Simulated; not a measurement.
Input:
A basis named .json is the Basis Set Exchange file of that set.

Input:
```yaml
crystal:
  periodic: [false, false, false]
  atoms:
    - {symbol: Te, position_ang: [-0.02127922, 0.09549355, -1.39893027]}
    - {symbol: Te, position_ang: [0.01114215, -0.06379250, 1.36869607]}
    - {symbol: H, position_ang: [0.52712718, -1.64845433, 1.57217851]}
basis:
  gaussian:
    orbitals: def2-QZVPP.json
    fitting: {mean_field: def2-universal-jkfit, correlation: def2-QZVPP-RIFIT.json}
total_charge: -1
magnetization: {spin_polarized: false}
correlation: {method: mp2, electrons: outside_noble_gas}
```

Problem. Predict the final energy.

Solution. -534.96898 Eh (RI-MP2/def2-QZVPP). The basis has 194 functions.

It need not be the lowest isomer of its formula. Whether it binds its extra electron was not tested at this geometry.
